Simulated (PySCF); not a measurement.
Cost against size for one kind of job: PySCF, GIAO PBE0/pcSseg-1 NMR shielding, non-relativistic, gas phase; work: shieldings, charges and field gradients. Hardware: an Arm Neoverse V1 with one thread, no GPU, on a shared host. Times come from a shared host and carry two figures at best.

```csv
species (SMILES),atoms,electrons,basis functions,SCF cycles,wall time
C1C[SiH2]N[SiH2]1,14,56,144,12,16 s
[BH3-][P+](C)(C)C,17,50,152,12,?
C=C[Si@H](Cl)[SiH2]O,13,72,158,14,21 s
[CH3][Ge]([CH3])([CH3])[CH3],17,68,169,11,23 s
C=C[P@@](=O)([O-])C(F)(F)F,12,80,175,15,23 s
C=CC[P@@](C)(P)=S,17,80,190,14,32 s
C1=C[C@H]2CC[C@@H]1CC2,20,60,196,13,33 s
C=[C](C)[GeH2][C@@H](F)CBr,18,116,234,12,70 s
CC#C[C@H](/N=C\C)[SiH2]Br,19,102,234,13,?
```

Problem. Estimate the withheld figures.

Solution. `[BH3-][P+](C)(C)C`: 18 s; `CC#C[C@H](/N=C\C)[SiH2]Br`: 61 s.
